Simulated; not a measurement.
Exchange energies: the exact (Fock) value of the Kohn-Sham orbitals and density-functional approximations, as 100 (|E| - |E exact|)/|E exact|, negative where the magnitude is too small. Species: Mg [Ne] 3s2; Ge3+ [Ar] 3d10 4s1; Re2+ [Xe] 4f14 5d5. All-electron calculation, non-relativistic Kohn-Sham, exchange-only PBE, spin-polarised, spherical densities, point nucleus. Program: a radial shooting solver on a logarithmic mesh with Libxc functionals. Every spin shell is full or empty, so the densities are truly spherical. Functionals are evaluated on that one density, not self-consistently.

\begin{tabular}{lrrr}
functional & Mg & Ge3+ & Re2+ \\ \hline
exact (hartree) & -15.9362 & -76.5739 & -309.613 \\
LDA & -8.51 & -5.71 & -3.83 \\
B88 & +0.19 & +0.22 & +0.16 \\
PBEsol & -3.56 & -2.50 & -1.76 \\
revPBE & +0.15 & -0.06 & -0.16 \\
PW91 & +0.06 & +0.16 & +0.14 \\
PW86 & +0.86 & +0.25 & -0.27 \\
OPTX & +0.09 & +0.94 & +1.91 \\
WC & -1.58 & -0.89 & -0.55 \\
AM05 & -7.32 & -5.18 & -3.62 \\
SOGGA & -3.61 & -2.52 & -1.76 \\
B86b & +0.32 & +0.22 & +0.10 \\
APBE & +0.88 & +0.60 & +0.35 \\
SCAN & +0.36 & +0.33 & +0.13 \\
r2SCAN & +0.16 & +0.08 & -0.10 \\
MS2 & +0.37 & -0.27 & -0.58 \\
\end{tabular}

Run times: 3 timed runs behind this took 0.11 to 0.26 s of wall time each, on one thread (processor not recorded).
